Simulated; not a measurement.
All-electron atom: the caesium ion Cs+ in [Xe]. All-electron calculation, non-relativistic Kohn-Sham, exchange-only PBE, spin-polarised, spherical densities, point nucleus; relativity is left out, which matters for an element this heavy. Program: a radial shooting solver on a logarithmic mesh with Libxc functionals.

Normalised radial functions P(r) = r R(r), r in bohr:

| r | 4d | 5p |
|---|---|---|
| 0.002456 | 0.0000 | 0.0016 |
| 0.00325 | 0.0001 | 0.0028 |
| 0.004334 | 0.0002 | 0.0049 |
| 0.005735 | 0.0004 | 0.0082 |
| 0.007649 | 0.0010 | 0.0139 |
| 0.01012 | 0.0021 | 0.0226 |
| 0.0135 | 0.0047 | 0.0366 |
| 0.01786 | 0.0101 | 0.0567 |
| 0.02363 | 0.0211 | 0.0841 |
| 0.03152 | 0.0436 | 0.1188 |
| 0.0417 | 0.0846 | 0.1529 |
| 0.05562 | 0.1584 | 0.1739 |
| 0.07359 | 0.2713 | 0.1584 |
| 0.09815 | 0.4280 | 0.0821 |
| 0.1299 | 0.5870 | -0.0517 |
| 0.1718 | 0.6730 | -0.1971 |
| 0.2292 | 0.5652 | -0.2552 |
| 0.3032 | 0.1871 | -0.1307 |
| 0.4045 | -0.4195 | 0.1521 |
| 0.5351 | -0.9764 | 0.3754 |
| 0.7138 | -1.2150 | 0.3081 |
| 0.9444 | -1.0351 | -0.0710 |
| 1.25 | -0.6407 | -0.5240 |
| 1.667 | -0.2787 | -0.7791 |
| 2.205 | -0.0849 | -0.7185 |
| 2.941 | -0.0155 | -0.4621 |
| 3.891 | -0.0016 | -0.2172 |
| 5.19 | -0.0001 | -0.0674 |
| 6.867 | 0.0000 | -0.0129 |

4d: eigenvalue -81.260 eV, 1 radial node at r = 0.334 bohr, <r> = 0.832 bohr, 90 % of the charge inside 1.26 bohr. 5p: eigenvalue -17.561 eV, 3 radial nodes at r = 0.118, 0.350, 0.904 bohr, <r> = 2.11 bohr, 90 % of the charge inside 3.12 bohr.

The run behind this took 0.31 s on one thread (processor not recorded).
